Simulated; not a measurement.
All-electron atom: the radon ion Rn9+ in [Xe] 4f14 5d9.

Calculated with a radial shooting solver on a logarithmic mesh with Libxc functionals: Dirac Kohn-Sham, LDA (Slater exchange, Perdew-Wang correlation), spin-unpolarised, spherical densities, point nucleus; open shells are shared between the two j in proportion to 2j + 1; speed of light set to 102.777 atomic units (0.75 times the physical value, a model run).

Energy parts (eV):
| part | energy |
|---|---|
| total | -703810.52 |
| kinetic | 1091827.71 |
| electron-nucleus | -2028890.26 |
| Hartree | 245552.01 |
| exchange-correlation | -12299.98 |

Orbitals (lengths in bohr, moments of r in powers of bohr; <r^-3> diverges for s and p1/2; r(90%) holds 90 % of the orbital's charge):
orbital,occ.,eigenvalue (eV),<r^-3>,r(90%)
1s1/2,2,-113482.9,-,0.0238
2s1/2,2,-22288.48,-,0.0838
2p1/2,2,-21336.21,-,0.0710
2p3/2,4,-14619.74,32520,0.0967
3s1/2,2,-5567.744,-,0.210
3p1/2,2,-5174.986,-,0.202
3p3/2,4,-3636.225,8343,0.251
3d3/2,4,-3114.405,1444,0.225
3d5/2,6,-2880.660,951.4,0.237
4s1/2,2,-1453.788,-,0.451
4p1/2,2,-1286.160,-,0.456
4p3/2,4,-892.7126,2151,0.559
4d3/2,4,-666.4953,347.9,0.576
4d5/2,6,-613.7926,218.8,0.605
4f5/2,6,-329.8822,49.19,0.646
4f7/2,8,-318.1437,44.34,0.662
5s1/2,2,-391.6717,-,0.958
5p1/2,2,-329.8903,-,1.01
5p3/2,4,-244.6444,460.8,1.25
5d3/2,3.6,-170.5842,59.15,1.46
5d5/2,5.4,-161.7939,36.79,1.52

The highest occupied level is 5d5/2 at -161.79 eV. The density falls to 0.001 e/bohr^3 at r = 2.42 bohr.

The calculation behind this took 0.16 s on one thread (processor not recorded).
